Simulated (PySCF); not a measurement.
## Substituent effects on chemical shifts

Parent skeleton `[CH:1]#[C:2][CH2:3][Si:4]([F:5])([PH2:6])[PH2:7]`; one hydrogen on atom 3 is replaced by X. Hydrogens on one atom are averaged.

Single conformer, one averaged value for each set of equivalent atoms, no relativistic terms, isolated molecule. GFN2-xTB geometry; σ from GIAO-PBE0/pcSseg-1; PySCF 2.14.

δ = σ(ref) − σ, references computed at the same level: 13C and 29Si and 1H vs TMS; 19F vs CFCl3; H3PO4 for 31P.

Parent (X = H): C1 75.8, C2 83.6, C3 12.4, Si4 63.2, F5 -178.6, P6 -258.5, P7 -258.5, H(C1) 1.28, H(C3) 2.15 ppm. Effects are Δδ = δ(X) − δ(H), positive for deshielding.

Known members:
```csv
X,C1,C2,C3,Si4,F5,P6,P7,H(C1),H(C3)
CH2SiH3,+6.6,+6.6,+14.4,+11.9,-0.2,-9.4,-13.1,+0.64,+0.76
C2H5,+2.8,+5.2,+16.0,+2.6,+16.9,-16.3,-22.1,+0.25,-0.15
```

Four more derivatives gave (Δδ, ppm):
| compound | C1 | C2 | C3 | Si4 | F5 | P6 | P7 | H(C1) | H(C3) |
| --- | --- | --- | --- | --- | --- | --- | --- | --- | --- |
| 1 | +2.4 | +5.0 | +15.8 | +8.1 | +4.5 | -0.8 | -4.8 | +0.24 | -0.03 |
| 2 | +2.7 | +1.9 | +7.6 | +0.1 | +0.5 | -35.1 | -22.8 | +0.50 | +1.17 |
| 3 | +7.1 | -4.8 | +24.2 | -6.7 | -2.9 | +3.3 | +15.6 | +0.52 | +0.14 |
| 4 | +3.2 | +2.6 | +19.2 | -0.7 | -11.0 | -7.5 | -18.9 | +0.30 | +0.13 |

Task: Their substituents are CH2F, CHF2, allyl, propynyl. Which is which?

Result: 1: X = allyl (C#C[C@@H](CC=C)[Si](F)(P)P); 2: X = propynyl (C#C[C@@H](C#CC)[Si](F)(P)P); 3: X = CHF2 (C#C[C@@H](C(F)F)[Si](F)(P)P); 4: X = CH2F (C#C[C@@H](CF)[Si](F)(P)P).

Unscaled 19F shifts against computed CFCl3 carry errors that often reach 10 to 50 ppm. Experimental scales use liquid or dissolved standards, which lie at an offset from isolated H3PO4.

Timing: 7 timed runs behind this (PBE0/pcSseg-1 NMR shielding; inputs of 14 to 21 atoms) took 51 s to 2.1 min of wall time each (median 65 s), on one thread of Arm Neoverse N1 or Arm Neoverse V1. The hosts were shared with other jobs, which can slow a run.
